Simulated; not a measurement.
Consider the ligand exchange at a Ge–S bond: `Cl[SiH2][S][GeH2][Cl]` + CH₃SH → `C[S][GeH2][Cl]` + `S[SiH2]Cl`.

Computed with an electronic-structure code on PBE0-D4/def2-TZVP structures; ΔE is electronic, products minus reactants. CBS: MP2 limit from def2 TZ/QZ plus the TZ coupled-cluster correction, frozen cores. This one scheme is used for every species. Functionals use def2-TZVPP. B3LYP here is the variant with VWN-RPA as its local correlation; programs differ in this. For Ge outer-core shells are correlated without core-valence functions, which leaves a few kJ/mol of doubt a bond. Scalar relativity is left out up to krypton. One conformer a species, not always the lowest.

| level | ΔE (kJ/mol) | difference from CCSD(T)/CBS |
| --- | --- | --- |
| PBE-D4 | 1.7 | -1.8 |
| ωB97X-V | 2.9 | -0.6 |
| ωB97M-V | 3.4 | -0.1 |
| PBE | -2.2 | -5.7 |
| PBE0 | -0.4 | -3.9 |
| B3LYP | -2.6 | -6.1 |
| HF/def2-TZVPP | 0.3 | -3.2 |
| MP2/def2-TZVPP | 4.7 | 1.2 |
| CCSD/def2-TZVPP | 2.6 | -0.9 |
| CCSD(T)/def2-TZVPP | 3.2 | -0.3 |
| HF/def2-QZVPP | 0.6 | -2.9 |
| MP2/def2-QZVPP | 4.9 | 1.4 |
| SCS-MP2/def2-QZVPP | 4.0 | 0.5 |
| HF/CBS(def2) | 0.6 | -2.9 |
| MP2/CBS(def2) | 5.0 | 1.5 |
| CCSD/CBS(def2) | 2.9 | -0.6 |
| CCSD(T)/CBS | 3.5 | 0 |

Largest T1 diagnostic among the species: 0.010.

The D4 term adds +6.5 kJ/mol with B3LYP and +3.7 kJ/mol with PBE0; it sums over pairs of atoms, weighted by their polarisabilities, and B3LYP, whose exchange is more repulsive, gets the larger term.

CCSD(T)/CBS has its own doubt, a few kJ/mol and more with outer-core shells, so smaller differences from it don't rank the levels.

Wall times of runs on species here (6 to 9 atoms): PBE-D4/def2-TZVPP single point (4 runs), 0.4 to 14 s each on 2 to 4 threads, plus one NVIDIA H100 GPU for one of the runs; PBE0-D4/def2-TZVP vibrational analysis (3 runs), 7.5 s to 2.1 min each on 2 to 4 threads. They ran on AMD EPYC 7R13 or Intel Xeon 6975P-C (where recorded). Some hosts and some GPUs were shared with other jobs. The program was a development build.
